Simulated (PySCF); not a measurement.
## Electron correlation in Es⁵⁹⁺ (einsteinium, charge +59)

[Kr] 4d4, high-spin 5D determinant. Calculation: PySCF 2.14, in an uncontracted even-tempered set (18 s from 9.2 bohr⁻², ratio 2.5; 14 p from 12 bohr⁻², ratio 2.5; 8 d from 12 bohr⁻², ratio 2.5; 4 f from 50 bohr⁻², ratio 2.7; 3 g from 76 bohr⁻², ratio 2.7); the spin-free X2C one-electron Hamiltonian (Gaussian nucleus). Frozen: [Ar] 3d10; 12 electrons correlated; the 36 highest virtual orbitals of each spin left out.

MP2 pair energies summed by pair of shells (mhartree):

| pair | energy | share (%) |
| --- | --- | --- |
| 4p-4d | -115.55 | 40.3 |
| 4p-4p | -98.47 | 34.4 |
| 4s-4p | -27.93 | 9.8 |
| 4d-4d | -21.28 | 7.4 |
| 4s-4d | -18.32 | 6.4 |
| 4s-4s | -4.86 | 1.7 |

Total MP2 correlation energy: -286.42 mhartree.

At this charge the one-electron X2C treatment keeps the bare 1/r₁₂, with no two-electron picture change or Breit term. The effect here is smaller than on the frozen 1s shell; and a scalar Hamiltonian misses the large spin-orbit splitting of the p shells, which matters for ns² → np² pairs.

Spin-orbit coupling is strong in this species, so the high-spin LS determinant is a model state.
